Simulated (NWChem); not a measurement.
Molecule: GaNH₃F₃; SMILES of its parts N.[Ga]([F])([F])[F]

```xyz
8

Ga     0.0000     0.0000     0.1788
F      0.6787     1.5896     0.4843
F      1.0373    -1.3826     0.4843
F     -1.7160    -0.2070     0.4843
N      0.0000     0.0000    -1.8746
H     -0.9511    -0.1165    -2.2280
H      0.5765    -0.7655    -2.2280
H      0.3747     0.8820    -2.2280
```
Atoms are numbered in this order, from 1.

Level: PBE0/def2-SVP (NWChem), optimised geometry, unscaled harmonic frequencies. 

```csv
frequency (cm⁻¹),IR intensity (km/mol)
111,5.3
111,5.3
139,0.0
186,18.8
186,18.8
221,88.1
418,12.9
651,18.5
651,18.5
652,14.1
734,117.2
734,117.2
1208,196.6
1616,30.0
1616,30.0
3492,29.9
3625,83.9
3625,83.9
```

| Quantity | Value |
|---|---|
| zero-point energy | 28.5 kcal/mol |
| thermal correction to the enthalpy at 298.15 K (with zero-point energy) | 33.9 kcal/mol |
| heat capacity Cv | 23.3 cal/(mol K) |
| entropy at 298.15 K and 1 atm (symmetry number 3) | 83.9 cal/(mol K) |
| dipole moment | 6.54 D |

Rigid rotor and harmonic oscillator.
